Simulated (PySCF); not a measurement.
C2H11NOSi4.
SMILES with atom numbers: `[O:1]=[CH:2][NH:3][Si@H:4]1[CH2:5][SiH2:6][SiH2:7][SiH2:8]1`

Definitions: NICS(0) = −σiso at the ring centroid; NICS(1) = −σiso and NICS(1)zz = −σzz at ±1 Å along the ring normal z. Level: GIAO PBE0/pcSseg-1 (PySCF, non-relativistic, gas phase) on the GFN2-xTB geometry, one conformer.

Ring bond lengths (Å), with Mayer bond orders in brackets: Si4–C5 1.911 (0.93), C5–Si6 1.928 (0.88), Si6–Si7 2.324 (0.88), Si7–Si8 2.334 (0.85), Si8–Si4 2.325 (0.93).

Task: What do the NICS probes read (ppm)?

Result: 
```
              ring                                                type  NICS(0)  NICS(1), two faces  NICS(1)zz, two faces  rms pucker (Å)  centre to ring atoms, mean (Å)
Si4–C5–Si6–Si7–Si8  5-membered ring with 4 Si; formal bonds all single     -2.4         -2.8 / -3.2            0.4 / -4.8            0.18                            1.82
```

Task: What do they say, and how far can they be read as aromaticity?

Result: 
- Si4–C5–Si6–Si7–Si8: mean NICS(1)zz -2.2 ppm, near zero. Si4, C5, Si6, Si7, Si8 have four or more neighbours, so the value isn't read as a sign of a π ring current. The two faces differ by 5.2 ppm, so no symmetry operation interchanges them.

Task: At the second NICS(1) probe listed for ring Si4–C5–Si6–Si7–Si8, 1 Å off the ring, what do the in-plane components average?

Result: The isotropic value is a third of the trace: (3 × -3.2 − (-4.8))/2 = -2.4 ppm.

Task: How shielded are the nuclei of the rings and their hydrogens (means over atoms taken as equivalent)?

Result: 
```json
{"atoms": "Si4", "environment": "SiH silicon", "σ isotropic (ppm)": "364.9"}
{"atoms": "C5", "environment": "sp3 carbon bound to silicon", "σ isotropic (ppm)": "189.5"}
{"atoms": "Si6", "environment": "SiH2 silicon", "σ isotropic (ppm)": "413.1"}
{"atoms": "Si7", "environment": "SiH2 silicon", "σ isotropic (ppm)": "466.9"}
{"atoms": "Si8", "environment": "SiH2 silicon", "σ isotropic (ppm)": "469.0"}
{"atoms": "H on Si4", "environment": "Si–H hydrogen", "σ isotropic (ppm)": "26.56"}
{"atoms": "H on C5", "environment": "methylene hydrogen", "σ isotropic (ppm)": "31.39"}
{"atoms": "H on C5", "environment": "methylene hydrogen", "σ isotropic (ppm)": "32.17"}
{"atoms": "H on Si6", "environment": "Si–H hydrogen", "σ isotropic (ppm)": "27.40"}
{"atoms": "H on Si6", "environment": "Si–H hydrogen", "σ isotropic (ppm)": "27.76"}
{"atoms": "H on Si7", "environment": "Si–H hydrogen", "σ isotropic (ppm)": "28.23"}
{"atoms": "H on Si7", "environment": "Si–H hydrogen", "σ isotropic (ppm)": "27.93"}
{"atoms": "H on Si8", "environment": "Si–H hydrogen", "σ isotropic (ppm)": "28.32"}
{"atoms": "H on Si8", "environment": "Si–H hydrogen", "σ isotropic (ppm)": "28.13"}
```

The list is cut; further classes of hydrogen are left out.

The PBE0/pcSseg-1 NMR shielding run behind this (19 atoms in its input) took 48 s (wall time) on one thread of Arm Neoverse V1, with a peak memory of 1 GiB. The host was shared, so the time is rough.
